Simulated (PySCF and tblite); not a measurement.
The numbers below are computed, except where a source is named.
2 E/Z isomers of C3H2F4, numbered alike:

```json
{"isomer": "A", "SMILES": "[F:1]/[CH:2]=[CH:3]/[C:4]([F:5])([F:6])[F:7]", "descriptors": "2=3 E"}
{"isomer": "B", "SMILES": "[F:1]/[CH:2]=[CH:3]\\[C:4]([F:5])([F:6])[F:7]", "descriptors": "2=3 Z"}
```

Protocol: conformer search, at most 6 conformers an isomer, GFN2-xTB geometries, energies PBE0/def2-SVP (IEF-PCM, dichloromethane) (D3(BJ) added where defined), GIAO shieldings KT3/pcSseg-1 (IEF-PCM, dichloromethane), weights at 298.15 K with GFN2-xTB thermal terms. Programs: PySCF with density fitting and tblite.

(1) What shifts does each isomer give (ppm)?

(2) Which carbons tell the isomers apart best?

Shifts are unscaled: against experiment ¹³C can be off by 15 ppm or more and ¹H by 0.8 ppm. At least one structure keeps an imaginary mode at the tight-binding level.

Results:

(1) 
A: ¹H (against TMS): 7.65 (H2, 1H), 5.70 (H3, 1H). ¹³C (against TMS): 158.5 (C2), 130.9 (C4), 101.1 (C3).

B: ¹H (against TMS): 7.11 (H2, 1H), 5.18 (H3, 1H). ¹³C (against TMS): 154.6 (C2), 130.1 (C4), 99.4 (C3).

(2) C2: 158.5 in A, 154.6 in B ppm.

Time and hardware: the calculation behind this (9 atoms in its input) took 46 s (wall time) on one thread of Intel Xeon at 2.6 GHz, with a peak memory of 0.69 GiB. The host was shared with other jobs.
